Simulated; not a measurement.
Computed with an electronic-structure code on PBE0-D4/def2-TZVP structures; ΔE is electronic, products minus reactants. CBS: MP2 limit from def2 TZ/QZ plus the TZ coupled-cluster correction, frozen cores. DFT in def2-TZVPP. B3LYP here is the variant with VWN-RPA as its local correlation; programs differ in this. HSE06 is defined as in plane-wave codes. For Br outer-core shells are correlated without core-valence functions, which leaves a few kJ/mol of doubt a bond. Scalar relativity is left out up to krypton. Each species was taken in one conformer, which may not be the lowest.

Consider the redistribution: `[SiH3][O][Al]([SH])[Br]` + `CB[SiH3]` → `[SiH3][O][AlH][Br]` + `CB([SiH3])S`.

```json
{"level": "LDA (SPW92)", "ΔE (kJ/mol)": "-10.2", "difference from CCSD(T)/CBS": "-17.6"}
{"level": "revPBE-D4", "ΔE (kJ/mol)": "-3.4", "difference from CCSD(T)/CBS": "-10.8"}
{"level": "BLYP-D4", "ΔE (kJ/mol)": "0.2", "difference from CCSD(T)/CBS": "-7.2"}
{"level": "r2SCAN-D4", "ΔE (kJ/mol)": "5.1", "difference from CCSD(T)/CBS": "-2.3"}
{"level": "B97M-V", "ΔE (kJ/mol)": "-2.4", "difference from CCSD(T)/CBS": "-9.8"}
{"level": "PBE0-D4", "ΔE (kJ/mol)": "3.4", "difference from CCSD(T)/CBS": "-4.0"}
{"level": "B3LYP-D4", "ΔE (kJ/mol)": "5.0", "difference from CCSD(T)/CBS": "-2.4"}
{"level": "r2SCANh-D4", "ΔE (kJ/mol)": "6.3", "difference from CCSD(T)/CBS": "-1.1"}
{"level": "r2SCAN0-D4", "ΔE (kJ/mol)": "7.8", "difference from CCSD(T)/CBS": "0.4"}
{"level": "HSE06-D4", "ΔE (kJ/mol)": "3.4", "difference from CCSD(T)/CBS": "-4.0"}
{"level": "BHLYP-D4", "ΔE (kJ/mol)": "11.4", "difference from CCSD(T)/CBS": "4.0"}
{"level": "ωB97X-V", "ΔE (kJ/mol)": "6.8", "difference from CCSD(T)/CBS": "-0.6"}
{"level": "ωB97M-V", "ΔE (kJ/mol)": "5.8", "difference from CCSD(T)/CBS": "-1.6"}
{"level": "B2PLYP", "ΔE (kJ/mol)": "6.5", "difference from CCSD(T)/CBS": "-0.9"}
{"level": "PBE-QIDH", "ΔE (kJ/mol)": "6.1", "difference from CCSD(T)/CBS": "-1.3"}
{"level": "PBE", "ΔE (kJ/mol)": "-1.2", "difference from CCSD(T)/CBS": "-8.6"}
{"level": "revPBE", "ΔE (kJ/mol)": "2.2", "difference from CCSD(T)/CBS": "-5.2"}
{"level": "r2SCAN", "ΔE (kJ/mol)": "5.3", "difference from CCSD(T)/CBS": "-2.1"}
{"level": "B3LYP", "ΔE (kJ/mol)": "7.4", "difference from CCSD(T)/CBS": "0.0"}
{"level": "r2SCANh", "ΔE (kJ/mol)": "6.5", "difference from CCSD(T)/CBS": "-0.9"}
{"level": "r2SCAN0", "ΔE (kJ/mol)": "8.0", "difference from CCSD(T)/CBS": "0.6"}
{"level": "HSE06", "ΔE (kJ/mol)": "4.3", "difference from CCSD(T)/CBS": "-3.1"}
{"level": "BHLYP", "ΔE (kJ/mol)": "12.7", "difference from CCSD(T)/CBS": "5.3"}
{"level": "CAM-B3LYP", "ΔE (kJ/mol)": "7.4", "difference from CCSD(T)/CBS": "0.0"}
{"level": "LC-ωPBE", "ΔE (kJ/mol)": "8.2", "difference from CCSD(T)/CBS": "0.8"}
{"level": "RPA@PBE/def2-TZVPP", "ΔE (kJ/mol)": "2.5", "difference from CCSD(T)/CBS": "-4.9"}
{"level": "HF/def2-SVP", "ΔE (kJ/mol)": "16.3", "difference from CCSD(T)/CBS": "8.9"}
{"level": "MP2/def2-SVP", "ΔE (kJ/mol)": "-8.1", "difference from CCSD(T)/CBS": "-15.5"}
{"level": "CCSD/def2-SVP", "ΔE (kJ/mol)": "-4.2", "difference from CCSD(T)/CBS": "-11.6"}
{"level": "CCSD(T)/def2-SVP", "ΔE (kJ/mol)": "-8.8", "difference from CCSD(T)/CBS": "-16.2"}
{"level": "HF/def2-TZVPP", "ΔE (kJ/mol)": "22.9", "difference from CCSD(T)/CBS": "15.5"}
{"level": "MP2/def2-TZVPP", "ΔE (kJ/mol)": "4.6", "difference from CCSD(T)/CBS": "-2.8"}
{"level": "SCS-MP2/def2-TZVPP", "ΔE (kJ/mol)": "7.1", "difference from CCSD(T)/CBS": "-0.3"}
{"level": "CCSD/def2-TZVPP", "ΔE (kJ/mol)": "9.6", "difference from CCSD(T)/CBS": "2.2"}
{"level": "CCSD(T)/def2-TZVPP", "ΔE (kJ/mol)": "5.6", "difference from CCSD(T)/CBS": "-1.8"}
{"level": "HF/def2-QZVPP", "ΔE (kJ/mol)": "23.1", "difference from CCSD(T)/CBS": "15.7"}
{"level": "MP2/def2-QZVPP", "ΔE (kJ/mol)": "5.7", "difference from CCSD(T)/CBS": "-1.7"}
{"level": "HF/CBS(def2)", "ΔE (kJ/mol)": "23.1", "difference from CCSD(T)/CBS": "15.7"}
{"level": "MP2/CBS(def2)", "ΔE (kJ/mol)": "6.4", "difference from CCSD(T)/CBS": "-1.0"}
{"level": "CCSD/CBS(def2)", "ΔE (kJ/mol)": "11.4", "difference from CCSD(T)/CBS": "4.0"}
{"level": "CCSD(T)/CBS", "ΔE (kJ/mol)": "7.4", "difference from CCSD(T)/CBS": "0"}
```

Largest T1 diagnostic among the species: 0.014.

From BLYP to BHLYP (50 % exact exchange), in def2-TZVPP and without D4, ΔE moves by +8.7 kJ/mol. At CCSD(T), def2-SVP lies −16.2 kJ/mol from the extrapolated value and def2-TZVPP −1.8 kJ/mol.

CCSD(T)/CBS has its own doubt, a few kJ/mol and more with outer-core shells, so smaller differences from it don't rank the levels.

Wall-clock times of runs on species here (8 to 11 atoms): BLYP-D4/def2-TZVPP single point (4 runs), 1.4 to 2.9 s each; LC-wPBE/def2-TZVPP single point (2 runs), 1.9 to 3.6 s each; B3LYP-D4/def2-TZVPP single point (4 runs), 3.5 to 7 s each; r2SCANh-D4/def2-TZVPP single point (4 runs), 3.6 to 6.5 s each; MP2/def2-QZVPP single point (4 runs), 15 to 29 s each; PBE0-D4/def2-TZVP vibrational analysis (4 runs), 1.8 to 3 min each. They ran on 2 to 4 threads of various AMD EPYC, Arm Neoverse and Intel Xeon processors (where recorded). Some hosts were shared, and the program was a development build.
